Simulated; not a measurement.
Species: C5H10N (charge 0, doublet). It need not be the lowest isomer of its formula. 
Geometry from a B3LYP-D3(BJ)/def2-TZVP optimisation:
SMILES: [NH]C1CCCC1
```xyz
16

C     -1.5866     0.3758     0.1232
C     -1.2011    -1.0802    -0.2538
C      0.3261    -1.0737    -0.4482
C      0.8119     0.1047     0.4260
C     -0.2682     1.1707     0.1329
N      2.1524     0.5258     0.1706
H     -2.0513     0.4024     1.1096
H     -2.3046     0.8072    -0.5746
H     -1.4771    -1.7660     0.5482
H     -1.7137    -1.4242    -1.1523
H      0.5820    -0.8605    -1.4906
H      0.8026    -2.0152    -0.1775
H      0.7373    -0.1878     1.4796
H     -0.2563     1.9837     0.8578
H     -0.0703     1.6027    -0.8529
H      2.1918     0.7931    -0.8214
```
Charge 0, spin multiplicity 2.

Total electronic energies in hartree. Correlated levels leave the core frozen unless marked. UHF or UKS for open shells. No spin-orbit coupling. Non-relativistic unless marked X2C. CBS(X,Y): correlation extrapolated as X^-3; Hartree-Fock from the larger set. [CCSD(T)-MP2]/basis is that difference in the basis named.

```json
[
 {"level": "PBE/def2-TZVPD", "program": "unnamed code", "energy (Eh)": "-250.98828"},
 {"level": "r2SCAN-D4/def2-TZVPD", "program": "unnamed code + dftd4", "energy (Eh)": "…"},
 {"level": "B3LYP-D4/def2-TZVPD", "program": "unnamed code + dftd4", "energy (Eh)": "…"},
 {"level": "PBE0/6-31G*", "program": "unnamed code", "energy (Eh)": "-250.93703"},
 {"level": "PBE0-D3(BJ)/def2-TZVPD", "program": "unnamed code + dftd3", "energy (Eh)": "-251.03982"},
 {"level": "PBE0/def2-QZVPP", "program": "unnamed code", "energy (Eh)": "-251.04474"},
 {"level": "CAM-B3LYP/def2-TZVPD", "program": "unnamed code", "energy (Eh)": "-251.18947"},
 {"level": "B2PLYP-D3(BJ)/def2-TZVPD", "program": "unnamed code + dftd3", "energy (Eh)": "-251.09998"},
 {"level": "B2PLYP-D4/def2-TZVPD", "program": "unnamed code + dftd4", "energy (Eh)": "-251.09863"},
 {"level": "RPA@PBE/cc-pVQZ", "program": "unnamed code", "energy (Eh)": "-251.45051"},
 {"level": "RI-MP2/cc-pVTZ", "program": "unnamed code", "energy (Eh)": "-250.68114"},
 {"level": "CCSD/6-31G", "program": "unnamed code", "energy (Eh)": "-250.05673"},
 {"level": "CCSD(T)/cc-pVDZ", "program": "unnamed code", "energy (Eh)": "-250.52662"},
 {"level": "X2C-CCSD(T)/cc-pVTZ-DK", "program": "unnamed code", "energy (Eh)": "-250.88805"},
 {"level": "RI-MP2/CBS(cc-pVTZ,cc-pVQZ)+[CCSD(T)-MP2]/cc-pVTZ", "program": "unnamed code", "energy (Eh)": "-250.9148"}
]
```

### Question
Some entries are withheld; supply them.

### Answer

- r2SCAN-D4/def2-TZVPD, energy (Eh): -251.18219
- B3LYP-D4/def2-TZVPD, energy (Eh): -251.35678
